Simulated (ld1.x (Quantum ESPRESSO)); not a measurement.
The numbers below are computed, except where a source is named.
## Hardness and transferability of assorted potentials

Generated with ld1.x 7.5 (TM, RRKJ, ultrasoft, PAW), atompaw 4.2 or ONCVPSP 4.0.1. The cutoff is in Ry: for ld1.x and atompaw files where the sum of valence levels is converged to 10 mRy in a Bessel basis, for ONCV files where the hardest occupied wave has 1 mHa per electron of residual kinetic energy. The error is the largest all-electron minus pseudo excitation energy over each file’s own test configurations (ionisations up to +4, promotions, holes and added fractions of an electron), all of which were solved. The labels leave out finer settings (local radius, basis sizes, second energies), which also bear on the numbers. Spin-polarised tests are not counted. The rows are a selection from randomly drawn settings: files with unsolved tests, undetermined cutoffs or missed reference levels are left out.

| element | potential | cutoff (Ry) | largest error (meV) | bound ghosts |
| --- | --- | --- | --- | --- |
| Li | TM, PBE, scalar-relativistic, rc 2.65/4.20 (sp), local s, core correction no, reference 2s0 2p1 | 6 | -3.0 | none |
| N | PAW, PBEsol, non-relativistic, rc 0.80/1.20 (sp), local smoothed, core correction yes, reference 2s2 2p2 | 50 | -6.5 | none |
| As | TM, PBEsol, scalar-relativistic, rc 1.75/1.45/1.80 (spd), local d, core correction yes, reference 4s2 4p1 | 40 | -251 | none |
| Pd | TM, LDA (PZ), scalar-relativistic, rc 1.65/1.30/1.30 (spd), local d, core correction yes, reference 4s2 4p6 4d10 5s0 5p0 | 80 | +1370 | none |
| In | TM semilocal, LDA (PZ), scalar-relativistic, rc 1.95/2.65/2.15 (spd), local d, core correction yes, reference 5s1.5 5p0 | 18 | -68 | none |
| Sb | TM, PBEsol, scalar-relativistic, rc 1.60/2.05/1.20 (spd), local s, core correction yes, reference 4d10 5s2 5p2.5 | 110 | -370 | none |
| Po | TM, PW91, scalar-relativistic, rc 1.35/2.20/1.65 (spd), local s, core correction yes, reference 5d10 6s2 6p2 | 120 | -263 | none |

(1) Fill in the row for Os: PAW, PBEsol, scalar-relativistic, rc 2.30/1.90/2.05 (spd), local smoothed, core correction yes, reference 5p6 5d6 6s1 6p0.

(2) Fill in the row for N: TM, LDA (PZ), non-relativistic, rc 0.90/1.55 (sp), local s, core correction no, reference 2s2 2p2.

Answers

(1) cutoff 25 Ry, largest error -89 meV, bound ghosts: none.

(2) cutoff 55 Ry, largest error +1084 meV, bound ghosts: none.

Time and hardware: 9 timed runs behind this took 0.56 to 2.9 s of wall time each (median 1.5 s), on one thread (processor not recorded).
